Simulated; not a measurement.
Question: All-electron atom: No II in [Rn] 5f14 7s1. Method: Dirac Kohn-Sham, OLYP, spin-unpolarised, spherical densities, finite nucleus; Fermi nuclear charge, rms radius 5.9 fm (estimated from 0.836 A^(1/3) + 0.57 fm); computed with a radial shooting solver on a logarithmic mesh with Libxc functionals.

Spin-orbit splittings of the eigenvalues, e(l+1/2) - e(l-1/2), with zeta = 2 splitting/(2l+1) and mean radii in bohr:

shell  occ.  splitting (eV)  zeta (eV)  <r> j=l-1/2  <r> j=l+1/2
2p        6            6484       4323      0.03805      0.04973
3p        6            1534       1023       0.1168       0.1377
3d       10               ?          ?       0.1180       0.1239
4p        6           420.5      280.4       0.2665       0.3059
4d       10           73.85      29.54       0.2989       0.3101
4f       14           20.78      5.938       0.2918       0.2971
5p        6           111.0      73.97       0.5607       0.6435
5d       10           16.29      6.514       0.7002       0.7283
5f       14           2.357     0.6734        1.029        1.073
6p        6           16.67      11.11        1.344        1.637

Estimate the 3d splitting.

Answer: 290.4 eV (zeta = 116.1 eV).

The run behind this needed 0.2 s of wall time on one thread (processor not recorded).
